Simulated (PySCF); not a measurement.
Nd(NCS)3 at several levels of theory

Computed with PySCF 2.14.0 (density fitting, no spin-orbit coupling) at the geometry relaxed with PBE0:

```xyz
10
Nd(NCS)3 (singlet in the valence; each metal's 4f electrons, 3 of them, lie in its core potential, out of spins and levels)
Nd    0.0000    0.0000    0.0000
N     2.2494    0.0000    0.0000
C     3.4542    0.0000    0.0000
S     5.0325    0.0000    0.0000
N    -1.1247    1.9481    0.0000
C    -1.7271    2.9914    0.0000
S    -2.5162    4.3583    0.0000
N    -1.1247   -1.9481    0.0000
C    -1.7271   -2.9914    0.0000
S    -2.5163   -4.3583    0.0000
```

```json
{"level": "PBE0", "basis": "Nd lcecp-1-SVP with ECP49, N def2-SVP, C def2-SVP, S def2-SVP", "state": "singlet", "HOMO (eV)": "-7.26", "gap (eV)": "4.33", "charge on Nd1 (e)": "1.37", "population of f-type functions on Nd1 (polarisation alone where 4f lies in the core)": "0.07", "dipole about the centre of mass (D)": "0.00", "largest force component (eV/Å)": "0.01"}
{"level": "PBE0", "basis": "Nd lcecp-1-TZVP with ECP49, N def2-TZVP, C def2-TZVP, S def2-TZVP", "state": "singlet", "HOMO (eV)": "-7.34", "gap (eV)": "4.37", "charge on Nd1 (e)": "1.86", "population of f-type functions on Nd1 (polarisation alone where 4f lies in the core)": "0.08", "dipole about the centre of mass (D)": "0.00", "largest force component (eV/Å)": "0.77"}
```

In the lcecp rows the 4f levels are missing from HOMO and gap, and the state counts the valence alone.

Charges are Mulliken's, which hang on the basis. The relaxation used the grid (50, 194), these runs (75, 302) or, all-electron (x2c bases, spin-free X2C Hamiltonian), (99, 590).

Q: A further run in the first row's basis gives HOMO (eV) -6.66, gap (eV) 3.51, charge on Nd1 (e) 1.36, population of f-type functions on Nd1 (polarisation alone where 4f lies in the core) 0.07, dipole about the centre of mass (D) 0.00, largest force component (eV/Å) 0.40. Which level was it?
A. PBE
B. TPSSh

A: B. The others give HOMO -6.11 eV (PBE).

In the first row's basis the gap widens with exact exchange: 2.6 eV for PBE (none); 3.5 to 4.3 eV for TPSSh, PBE0 (a fixed share).

A frequency check found unstable modes (1, the lowest at -12 cm⁻¹), so the relaxed geometry is a saddle point, or these are noise. An lcecp potential fixes the number of 4f electrons, so in runs with it no electron can move into or out of that shell.

Timing: 4 timed runs behind this (inputs of 10 atoms) took 28 to 90 s of wall time each, on 4 threads of AMD EPYC (Zen 3). The hosts were shared with other jobs, which can slow a run.
